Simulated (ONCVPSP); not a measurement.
**Logarithmic derivatives: Sr (Z = 38), ONCV**

```json
{"Element": "Sr", "Generator": "ONCVPSP 4.0.1", "Type": "optimised norm-conserving Vanderbilt (ONCV)", "Functional": "PBEsol", "Relativity": "scalar-relativistic", "Frozen core": "[Ar] 3d10", "Valence charge": "10", "Reference configuration": "4s2 4p6 5s1.5 (charge +0.5)", "Partial waves": "4s+5s: rc 2.65 bohr, ncon 4, nbas 7, qcut 5.8 1/bohr, 2 projectors; 4p: rc 2.30 bohr, ncon 3, nbas 7, qcut 6.9 1/bohr, 1 projector; d scattering state at 0.02 Ha: rc 2.35 bohr, ncon 4, nbas 7, qcut 4.7 1/bohr, 2 projectors, debl 1.9 Ha; f scattering state at 0.29 Ha: rc 2.90 bohr, ncon 5, nbas 10, qcut 4.1 1/bohr, 2 projectors, debl 2 Ha", "Local potential": "polynomial inside 1.75 bohr (lpopt 5, dvloc0 0 Ha)", "Core correction": "Teter function, fcfact 1.75, rcfact 1.25"}
```

In the d channel the program set the typed energies aside and used 0.050, 1.950 Ha.

The phase is arctan(r·R′/R) of the radial function R(r), unwrapped; energies in Ha, scanned from -3 to 5 Ha. A pole is an energy at which the radial function vanishes at the test radius. The pseudo phase is shifted by a multiple of π to meet the all-electron one at the reference energy, and phase errors are pseudo minus all-electron; the curves can meet again beyond the range given. Levels narrower than the energy grid can be missing from the lists of poles.

```
channel  radius (bohr)  reference energy (Ha)  poles, all-electron      poles, pseudo  unbroken range about the reference energy with phases within 0.05 rad  phase error 1 Ha above the reference energy (rad)
      s           2.69                  -0.22          -1.55, 1.69  -1.55, 1.66, 4.36                                                              below 2.6                                             -0.001
      p           2.33                  -0.95          -0.63, 3.69        -0.63, 3.08                                                              below 0.5                                             -0.011
      d           2.39                   0.05           0.63, 4.59         0.63, 4.69                                                        the whole range                                             +0.000
      f           2.94                   0.29           1.28, 3.60         1.28, 3.63                                                              below 4.5                                             +0.000
```

Phases in the f channel:

```csv
E (Ha),all-electron,pseudo
-2.98,1.417,1.416
-2.54,1.403,1.403
-2.10,1.385,1.385
-1.66,1.361,1.361
-1.22,1.326,1.326
-0.78,1.268,1.268
-0.34,1.149,1.149
0.10,0.762,0.762
0.54,-0.823,-0.823
0.98,-1.426,-1.426
1.42,-1.631,-1.630
1.86,-1.925,-1.925
2.30,-3.994,-3.994
2.74,-4.530,-4.529
3.18,-4.647,-4.645
3.62,-4.715,-4.710
4.06,-4.780,-4.768
4.50,-4.887,-4.846
4.94,-5.389,-5.035
```

Time and hardware: the ONCVPSP run behind this took 8.4 s (wall time) on one thread (processor not recorded).
